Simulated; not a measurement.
# Two structures, one formula

Two relaxed structures of C2H5BO, closed shell (PBE0-D4/def2-TZVP; forces vanish, vibrations not checked).

A:

```xyz
9
angstrom
C 0.3694 1.0607 -0.4876
B -0.5942 -0.0519 -0.0020
C -0.0614 -1.3808 0.6503
O 0.2283 -2.2809 -0.1113
H 1.3999 0.7367 -0.6420
H 0.3870 1.8019 0.3287
H 0.0080 1.5994 -1.3656
H -1.7828 0.0522 -0.1214
H 0.0458 -1.5373 1.7510
```

B:

```xyz
9
angstrom
C -0.5147 0.1418 0.0659
B 0.5544 0.9579 -0.7165
C -0.0283 -1.1736 0.5784
O -0.5128 -2.2340 0.2957
H 1.7181 0.8047 -0.4828
H -0.6376 0.8104 0.9423
H 0.2183 1.7860 -1.5085
H -1.4870 0.0514 -0.4204
H 0.8645 -1.1136 1.2394
```

Basis: def2-TZVPP; cores frozen in the correlated methods. B3LYP uses VWN-RPA correlation.

Task: Which structure is lower at CCSD(T), and by how much? (An estimate is asked for; the value comes from the calculation.)

Result: Computed: A, by 4.9 kJ/mol (electronic energy, against the other). By their contacts, A is C₂H₅BO ([CH3][BH][CH][O]) and B is C₂H₅BO ([BH2][CH2][CH][O]).

Task: Do the other methods give the same order? (Judge from chemistry; the calculation decides.)

Result: The calculation gives: Not all: HF gives the other order.

```json
{"method": "PBE-D4", "E(B) − E(A) (kJ/mol)": "8.9"}
{"method": "r2SCAN-D4", "E(B) − E(A) (kJ/mol)": "6.6"}
{"method": "PBE0-D4", "E(B) − E(A) (kJ/mol)": "5.2"}
{"method": "B3LYP-D4", "E(B) − E(A) (kJ/mol)": "7.8"}
{"method": "wB97M-V", "E(B) − E(A) (kJ/mol)": "5.3"}
{"method": "HF", "E(B) − E(A) (kJ/mol)": "-0.5"}
{"method": "MP2", "E(B) − E(A) (kJ/mol)": "2.6"}
{"method": "CCSD", "E(B) − E(A) (kJ/mol)": "4.4"}
{"method": "CCSD(T)", "E(B) − E(A) (kJ/mol)": "4.9"}
```

T1 diagnostic: at most 0.016.

Labels in which every atom is bracketed show which atoms are joined, not bond orders.

For scale, one of the runs: CCSD(T)/def2-TZVPP, 194 basis functions, launched by `dft run in.yaml --threads 2 --pin off --events-out ev --progress --plain --max-ram 4352MiB`. Hardware: 2 CPU threads of an Arm Neoverse V2, shared host. Wall time 46 s; peak host memory 2.3 GiB.
